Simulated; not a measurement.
Mulliken charges of `C[SiH2]BBr` from PBE/def2-TZVPP (PBE0-D4/def2-TZVP geometry).

```json
{"atom": "C1", "x (Å)": "-1.285", "y (Å)": "0.715", "z (Å)": "-0.120", "charge (e)": "-0.369"}
{"atom": "Si2", "x (Å)": "0.100", "y (Å)": "-0.200", "z (Å)": "0.745", "charge (e)": "0.148"}
{"atom": "B3", "x (Å)": "1.595", "y (Å)": "-0.765", "z (Å)": "-0.479", "charge (e)": "0.020"}
{"atom": "Br4", "x (Å)": "1.530", "y (Å)": "-0.371", "z (Å)": "-2.341", "charge (e)": "-0.044"}
{"atom": "H5", "x (Å)": "-0.908", "y (Å)": "1.623", "z (Å)": "-0.597", "charge (e)": "0.108"}
{"atom": "H6", "x (Å)": "-2.067", "y (Å)": "0.998", "z (Å)": "0.587", "charge (e)": "0.110"}
{"atom": "H7", "x (Å)": "-1.733", "y (Å)": "0.091", "z (Å)": "-0.896", "charge (e)": "0.108"}
{"atom": "H8", "x (Å)": "-0.418", "y (Å)": "-1.433", "z (Å)": "1.411", "charge (e)": "-0.063"}
{"atom": "H9", "x (Å)": "0.700", "y (Å)": "0.646", "z (Å)": "1.819", "charge (e)": "-0.063"}
{"atom": "H10", "x (Å)": "2.569", "y (Å)": "-1.356", "z (Å)": "-0.126", "charge (e)": "0.046"}
```

Q: By hand: the dipole of these point charges (1 e Å = 4.8032 D).

A: Σ q r = (0.041, -0.010, -0.058) e Å, of length 0.072 e Å = 0.35 D.

Q: How does the dipole of the full density compare? (Estimate.)

A: the program gave: (-0.119, 0.066, -0.005) e Å, 0.65 D; the point charges give 0.54 times that, at 123° from its direction, so they point the opposite way.

Point charges leave out the atoms' own dipoles, such as those of lone pairs, and Mulliken's split depends on the basis, so the two needn't agree.

Wall-clock times of runs on this molecule (10 atoms): PBE0-D4/def2-TZVPP single point, 2.5 s; PBE0-D4/def2-TZVP relaxation, 27 s. They ran on 4 threads of Intel Xeon at 2.6 GHz. The hosts were shared, and the program was a development build.
